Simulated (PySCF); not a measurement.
C2HClN2Se.
Atom-mapped SMILES: `[Cl:1][c:2]1[cH:3][n:4][se:5][n:6]1` (hydrogens: H7 on C3)

A GFN2-xTB structure was refined with PySCF 2.14.0, PBE0-D3(BJ)/def2-SVP geometry optimisation, gas phase. Its GFN2-xTB values:

| coordinate | GFN2-xTB |
| --- | --- |
| Cl1–C2 | 1.699 Å |
| C2–C3 | 1.421 Å |
| C2–N6 | 1.307 Å |
| C3–N4 | 1.302 Å |
| C3–H7 | 1.076 Å |
| N4–Se5 | 1.768 Å |
| Se5–N6 | 1.761 Å |
| Cl1–C2–C3 | 123.6° |
| Cl1–C2–N6 | 120.7° |
| C2–C3–N4 | 114.5° |
| C2–N6–Se5 | 108.8° |
| C3–C2–N6 | 115.7° |
| C3–N4–Se5 | 109.5° |
| N4–Se5–N6 | 91.5° |

How do these coordinates change at the PBE0-D3(BJ)/def2-SVP level?

```tsv
coordinate	PBE0-D3(BJ)/def2-SVP (Å or °)	change
Se5–N6	1.797	+0.036
N4–Se5	1.802	+0.034
C2–C3	1.449	+0.028
Cl1–C2	1.718	+0.019
C3–H7	1.094	+0.018
C2–N6	1.294	-0.013
C3–N4	1.298	-0.004
Cl1–C2–C3	121.0	-2.6
C3–N4–Se5	107.2	-2.3
C2–N6–Se5	106.7	-2.1
C3–C2–N6	117.4	+1.7
N4–Se5–N6	92.9	+1.4
C2–C3–N4	115.8	+1.3
Cl1–C2–N6	121.6	+0.9
```

The energy falls by 7.4 kJ/mol over 6 energy and gradient evaluations, the largest force component goes from 0.0230 to 7.6e-05 Eh/bohr, and the atoms move by 0.030 Å rms after alignment. The bond that changes most is Se5–N6 (ends: selenium bonded to 2 N; pyridine-type nitrogen), which lengthens by 0.036 Å. Bonds longer at the end by more than 0.005 Å: 5 of 7; shorter: 1. Rotational constants go from 6802, 1122, 962.8 to 6624, 1111, 951.3 MHz.

The run used 111 basis functions and 43 SCF cycles in all.

PBE0-D3(BJ)/def2-SVP frequencies: not computed here.

Cost: the PBE0-D3(BJ)/def2-SVP geometry optimisation behind this (7 atoms in its input) needed 31 s of wall time on one thread (processor not recorded).
